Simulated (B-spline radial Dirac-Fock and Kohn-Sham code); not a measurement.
**The free berkelium atom: differential elastic cross section for electrons at 2.95 keV**

Level of theory: relativistic (Dirac) partial waves in the static field of the Dirac-Fock atom with Furness-McCarthy exchange, without polarisation or absorption potentials; a B-spline atomic structure program.

Input file task.json (cfg lists n, l and occupation; rrms is the nuclear radius in fm):

```json
{"items": [{
  "Z": 97,
  "q": 0,
  "cfg": [[1, 0, 2], [2, 0, 2], [2, 1, 6], [3, 0, 2], [3, 1, 6], [3, 2, 10], [4, 0, 2], [4, 1, 6], [4, 2, 10], [4, 3, 14], [5, 0, 2], [5, 1, 6], [5, 2, 10], [5, 3, 9], [6, 0, 2], [6, 1, 6], [7, 0, 2]],
  "A": 247,
  "rrms": 5.8153,
  "do": "elastic",
  "energies": [[2950.0, 0]],
  "theta": [0, 0.5, 1, 2, 4, 8, 12, 16, 24, 32, 45, 60, 75, 90, 105, 120, 135, 150, 165, 180]
}]}
```

Run with: `python xray2_run.py task.json out`

```tsv
θ (°)	dσ/dΩ (a₀²/sr)	Sherman function
0	433	0.000
0.5	417	0.000
1	372	0.000
2	252	0.000
4	95.1	0.000
8	19.5	0.000
12	5.90	0.003
16	2.64	0.008
24	0.899	0.001
32	0.411	-0.036
45	0.174	-0.018
60	0.0893	0.154
75	0.0393	0.004
90	0.0356	-0.315
105	0.0605	-0.011
120	0.0423	0.255
135	0.00379	0.348
150	0.0901	-0.204
165	0.315	-0.066
180	0.444	0.000
```

The total elastic cross section is 7.81 a₀², the first transport cross section 0.993 a₀² and the second, weighted with (3/2) sin²θ, 1.04 a₀². The mean deflection is ⟨1 − cos θ⟩ = 0.127, and 5.3 % of the collisions scatter beyond 90°.

On this grid of angles the cross section has minima near 90°, 135°.

Values without a named source are computed, but for edge energies of neutral atoms, which are taken from tables.
